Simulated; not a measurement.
Abridged output of a molecular run:

```
Functional definition: HF
4355 factors; integrals over basis functions are off by at most 9.7e-4 eV
mean field evaluation 1: about -45402.7471 eV, gradient 9.5e1 eV
mean field evaluation 2: about -45403.4080 eV, gradient 9.6e1 eV
mean field evaluation 4: about -45419.6869 eV, gradient 8.4e0 eV
mean field evaluation 8: about -45419.9139 eV, gradient 1.0e0 eV
mean field evaluation 16: about -45419.9159 eV, gradient 4.0e-6 eV
mean field -45419.91592670 eV, -1669.1511235814 hartree, gradient 4.0e-6 eV, S^2 0.000000; 0 other end points of the search recorded, 0 dependent functions left out
21 core orbitals not correlated: weight in the atoms' cores, before any rotation towards them, 1.000 or more for the frozen orbitals, at most 0.000 for the correlated occupied ones
reference -45419.91592670 eV, -1669.1511235814 hartree; 52, 52 occupied and 606, 606 virtual orbitals, 4355 factors
second order -102.73671841 eV of doubles, -0.00000000 eV of singles
cycle   1  -99.90557062 eV  change     2.8e0 eV  update   2.3e-1
cycle   2  -102.18840121 eV  change    -2.3e0 eV  update   7.1e-2
cycle   3  -102.70033080 eV  change   -5.1e-1 eV  update   3.3e-2
cycle   4  -102.63477640 eV  change    6.6e-2 eV  update   8.3e-3
cycle   5  -102.61439065 eV  change    2.0e-2 eV  update   3.8e-3
cycle   6  -102.61974107 eV  change   -5.4e-3 eV  update   1.3e-3
cycle   7  -102.62058938 eV  change   -8.5e-4 eV  update   5.2e-4
cycle   8  -102.61978803 eV  change    8.0e-4 eV  update   1.7e-4
cycle   9  -102.61972899 eV  change    5.9e-5 eV  update   6.0e-5
perturbative correction -3.89889567 eV, -0.1432817731 hartree
Total energy: -45526.43455136 eV, -1673.0656108368 hartree
```

Its atoms:

Z-matrix (Å, degrees):
```
S
O 1 1.446
O 1 1.444 2 115.6
O 1 1.446 2 115.5 3 -139.7
C 1 1.860 2 102.4 3 109.5
C 5 1.556 1 118.3 2 68.3
F 5 1.350 1 109.9 2 -55.0
F 5 1.353 1 109.5 2 -172.4
F 6 1.337 5 109.8 1 68.1
F 6 1.361 5 107.0 1 -175.9
C 6 1.555 5 117.9 1 -55.9
F 11 1.332 6 109.9 5 78.9
F 11 1.338 6 111.0 5 -43.0
C 11 1.560 6 113.4 5 -162.1
F 14 1.334 11 108.7 6 -169.1
F 14 1.329 11 112.0 6 72.2
F 14 1.330 11 111.8 6 -50.0
```

Task: Which basis set was used?
A. def2-SVP
B. def2-TZVPP
C. def2-TZVPPD
D. def2-QZVPP

Result: C. It gives 679 functions.

Task: Write the keys of the input that set method, charge and spin (a neutral closed shell needs none for the last two).

Result: 
```yaml
total_charge: -1
correlation: {method: ccsd_t}
```

Wall-clock time of a run on this molecule (17 atoms): CCSD(T)/def2-TZVPPD single point, 10 min. It ran on one NVIDIA H100 GPU, with 11 threads (processor not recorded). The program was a development build.
